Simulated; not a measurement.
Problem. The table gives one normalised radial function P(r) = r R(r) (large component) of Ts33+ in [Xe] 4f14 5d(3/2: 4, 5/2: 5) 5f(5/2: 6, 7/2: 0) 6s1 (r in bohr). Calculated with a radial shooting solver on a logarithmic mesh with Libxc functionals: Dirac Kohn-Sham, relativistic LDA (MacDonald-Vosko exchange, VWN5 correlation), spin-unpolarised, spherical densities, finite nucleus; Fermi nuclear charge, rms radius 6.13 fm (estimated from 0.836 A^(1/3) + 0.57 fm).

r	P
0.001452	0.0173
0.001905	0.0275
0.002501	0.0434
0.003283	0.0677
0.004309	0.1040
0.005656	0.1564
0.007423	0.2288
0.009744	0.3221
0.01269	0.4267
0.01665	0.5292
0.02186	0.5847
0.02869	0.5296
0.03766	0.2993
0.04943	-0.1145
0.06489	-0.5778
0.08517	-0.7839
0.1109	-0.4401
0.1456	0.4085
0.1911	1.0654
0.2508	0.6940
0.3292	-0.6176
0.4321	-1.6689
0.5672	-1.5594
0.7444	-0.7666
0.9694	-0.2047
1.272	-0.0240
1.67	-0.0010
2.192	0.0000

Which n and l does it have? It may be an empty orbital.

Solution. n = 5, l = 1: the number of nodes gives n - l - 1 = 3, the rise at small r points to l (this Dirac orbital starts outside the nucleus as r^gamma with gamma = sqrt((l + 1)^2 - (Z/c)^2) = 1.81; the j = 3/2 orbital of l + 1 starts with the same power, but with a smaller coefficient, and then steepens), and the extent must fit the shell. The curve is that of 5p3/2; the two j differ most near the nucleus, where j = l - 1/2 has the larger amplitude, and in heavy atoms j = l - 1/2 is also the more compact. 5p3/2: eigenvalue -1431.7 eV, 3 radial nodes at r = 0.0462, 0.129, 0.293 bohr, <r> = 0.487 bohr, 90 % of the charge inside 0.684 bohr.

The run behind this needed 0.2 s (wall time) on one thread (processor not recorded).
